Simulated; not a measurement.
Reactions of `[OH][Al]([OH])[F]`.

Computed with an electronic-structure code on PBE0-D4/def2-TZVP structures; ΔE is electronic, products minus reactants. CCSD(T)/CBS adds triple-zeta CCSD(T) − MP2 to the extrapolated MP2 energy (def2 sets, frozen cores). This one scheme is used for every species. DFT in def2-TZVPP. Elements past krypton have def2 core potentials. For Br, Ga, In, Se outer-core shells are correlated without core-valence functions, which leaves a few kJ/mol of doubt a bond. Scalar relativity is left out up to krypton. One conformer a species, not always the lowest.

```tsv
reaction	CCSD/CBS(def2) (kJ/mol)	ωB97M-V (kJ/mol)	r2SCAN-D4 (kJ/mol)	CCSD(T)/CBS(def2) (kJ/mol)
`[OH][Al]([OH])[F]` + `C[NH][Al]([Cl])[Cl]` → `C[NH][Al]([OH])[F]` + `[OH][Al]([Cl])[Cl]`	5	5	5	5
`[OH][Al]([OH])[F]` + `C=C` → `C=[CH][Al]([OH])[OH]` + H–F	175	172	175	171
`[OH][Al]([OH])[F]` + HBr → `[OH][Al]([OH])[Br]` + H–F	19	20	20	17
`[OH][Al]([OH])[F]` + `O[SiH3]` → `[OH][Al]([OH])[O][SiH3]` + H–F	20	24	26	20
`[OH][Al]([OH])[F]` + `FC(F)(F)Cl` → `[OH][Al]([F])[Cl]` + `OC(F)(F)F`	-77	-76	-76	-74
`[OH][Al]([OH])[F]` + `FC(F)(F)C1=CC(C(F)(F)F)=[O+][In-]([F])([F])[O]1` → `[OH][Al-]1([F])[O]C(C(F)(F)F)=CC(C(F)(F)F)=[O+]1` + `[OH][In]([F])[F]`	-13	-23	-28	-13
`[OH][Al]([OH])[F]` + `[F][Ga]([Cl])[Cl]` → `[OH][Al]([F])[Cl]` + `[OH][Ga]([F])[Cl]`	29	31	28	28
`[OH][Al]([OH])[F]` + `BC(F)[SiH3]` → `[OH][Al]([OH])[SiH3]` + `BC(F)F`	242	240	239	243
`[OH][Al]([OH])[F]` + `[Se]=CBr` → `[OH][Al]([F])[Br]` + `OC=[Se]`	-37	-46	-45	-34
`[OH][Al]([OH])[F]` + CH₃OH → `C[O][Al]([OH])[F]` + H₂O	2	4	4	1
```

Largest T1 diagnostic: 0.018, for `[OH][In]([F])[F]`.

Wall-clock times of runs on species here (2 to 18 atoms): PBE0-D4/def2-TZVPP single point (28 runs), 0.15 to 4.4 s each on 2 to 11 threads, plus one NVIDIA H100 GPU for 2 of the runs; PBE0-D4/def2-TZVP vibrational analysis (23 runs), 0.8 s to 4 min each on 2 to 4 threads. They ran on various AMD EPYC, Arm Neoverse and Intel Xeon processors (where recorded). Some hosts were shared, and the program was a development build.
